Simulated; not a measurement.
Start from `B[SiH](C)Cl` and change one atom or group to get `C[SiH](Cl)[NH][AlH2]`.

PBE0-D4/def2-TZVP geometries, multiplicity 1. Each molecule was computed in one conformer, which needn't be the lowest.

```tsv
property	`B[SiH](C)Cl`
HOMO–LUMO gap (PBE0/def2-TZVPP) / eV	5.56
LUMO energy (B3LYP/def2-TZVPP) / eV	-2.63
LUMO energy (ωB97M-V/def2-TZVPP) / eV	-0.49
size of the dipole moment (ωB97M-V/def2-TZVPP) / D	2.07
HOMO energy (ωB97M-V/def2-TZVPP) / eV	-10.15
HOMO–LUMO gap (B3LYP/def2-TZVPP) / eV	5.17
```

**Question.** Give the same properties after the change, and the shifts. (Estimate.)

**Answer.** The calculation gave: 
```json
{"property": "HOMO–LUMO gap (PBE0/def2-TZVPP) / eV", "`C[SiH](Cl)[NH][AlH2]`": "7.03", "shift": "1.47"}
{"property": "LUMO energy (B3LYP/def2-TZVPP) / eV", "`C[SiH](Cl)[NH][AlH2]`": "-1.27", "shift": "1.36"}
{"property": "LUMO energy (ωB97M-V/def2-TZVPP) / eV", "`C[SiH](Cl)[NH][AlH2]`": "0.52", "shift": "1.01"}
{"property": "size of the dipole moment (ωB97M-V/def2-TZVPP) / D", "`C[SiH](Cl)[NH][AlH2]`": "2.12", "shift": "0.05"}
{"property": "HOMO energy (ωB97M-V/def2-TZVPP) / eV", "`C[SiH](Cl)[NH][AlH2]`": "-10.40", "shift": "-0.25"}
{"property": "HOMO–LUMO gap (B3LYP/def2-TZVPP) / eV", "`C[SiH](Cl)[NH][AlH2]`": "6.57", "shift": "1.40"}
```

With PBE0 the HOMO falls by 0.09 eV and the LUMO rises by 1.38 eV, so the gap widens by about 1.47 eV. PBE moves the HOMO by 0.00 eV and ωB97M-V by -0.25 eV. Dipoles are sizes alone; their direction can turn.

B3LYP here is the variant with VWN-RPA as its local correlation; programs differ in this.

Positive LUMOs are unbound, so they and the gaps depend on the basis.

Wall times of runs on species here (10 to 12 atoms): PBE0-D4/def2-TZVPP single point (2 runs), 4.1 to 5.5 s each on 2 to 4 threads; B97M-V/def2-TZVPP single point, 12 s on 2 threads; wB97M-V/def2-TZVPP single point (2 runs), 16 to 19 s each on 2 to 4 threads; PBE0-D4/def2-TZVP relaxation (2 runs), 54 to 86 s each on 2 to 4 threads; PBE0-D4/def2-TZVP vibrational analysis, 2.7 min on 2 threads. They ran on Arm Neoverse V1 or Arm Neoverse V2. The hosts were shared with other jobs. The program was a development build.
